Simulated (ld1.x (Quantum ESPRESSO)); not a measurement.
## Pseudopotential generation for Fr: ultrasoft, PBE, fully relativistic.

Fr (Z = 87), ultrasoft, made with ld1.x (Quantum ESPRESSO) 7.5 (PBE, fully relativistic). Core [Rn], reference 6d1 7s0 7p0. Waves: 7s (bound, empty): rcut 4.20, rcutus 4.55 bohr; 7s channel at 0.6 Ry: rcut 4.20, rcutus 4.55 bohr; 7p (bound, empty): rcut 4.10, rcutus 4.85 bohr; 7p channel at 2.8 Ry: rcut 4.10, rcutus 4.85 bohr; 6d (bound): rcut 3.70, rcutus 4.25 bohr; 6d channel at 3.15 Ry: rcut 3.70, rcutus 4.25 bohr. Local part: all-electron potential smoothed inside 4.05 bohr (lloc = -2). Core correction: Bessel-smoothed model core, default radius (core density twice the valence density). Augmentation charge: PSQ, inside the norm-conserving radii.

Open shells are filled in proportion to 2j + 1 (rel_dist='average').

All-electron outer shells of the reference configuration (PBE, scalar-relativistic, ld1.x):

```json
{"shell": "6s", "level (eV)": "-29.06", "outermost node (bohr)": "0.88", "outermost maximum (bohr)": "1.58"}
{"shell": "6p", "level (eV)": "-12.81", "outermost node (bohr)": "1.01", "outermost maximum (bohr)": "1.93"}
{"shell": "7s", "level (eV)": "-2.52", "outermost node (bohr)": "2.12", "outermost maximum (bohr)": "4.47"}
{"shell": "7p", "level (eV)": "-0.97", "outermost node (bohr)": "2.80", "outermost maximum (bohr)": "7.46"}
{"shell": "6d", "level (eV)": "-0.61", "outermost node (bohr)": "1.29", "outermost maximum (bohr)": "4.14"}
```

Task: Does the generator finish with these settings?

Result: Yes, a potential is produced.

Task: Estimate the cutoffs (Ry, on a coarse ladder) from which the occupation-weighted sum of valence levels, in a spherical-Bessel basis at the reference potential, stays within 10 and 1 mRy of its value at 400 Ry.

Result: 6 Ry and 6 Ry.

Task: Does the potential have ghost states?

Result: Ghost state, extra bound levels that the all-electron valence spectrum of the same l lacks: s at -4.0 eV. A true bound ghost makes a file unfit for plane-wave use.

Task: Is the overlap operator S = 1 + Σ q|β⟩⟨β| positive definite (Bessel basis up to 400 Ry)?

Result: Barely: its lowest eigenvalue is 0.005 (s channel).

Test run stopped at test 1 of 4 (negative rho).

Time and hardware: the run behind this needed 1.6 s of wall time on one thread (processor not recorded).
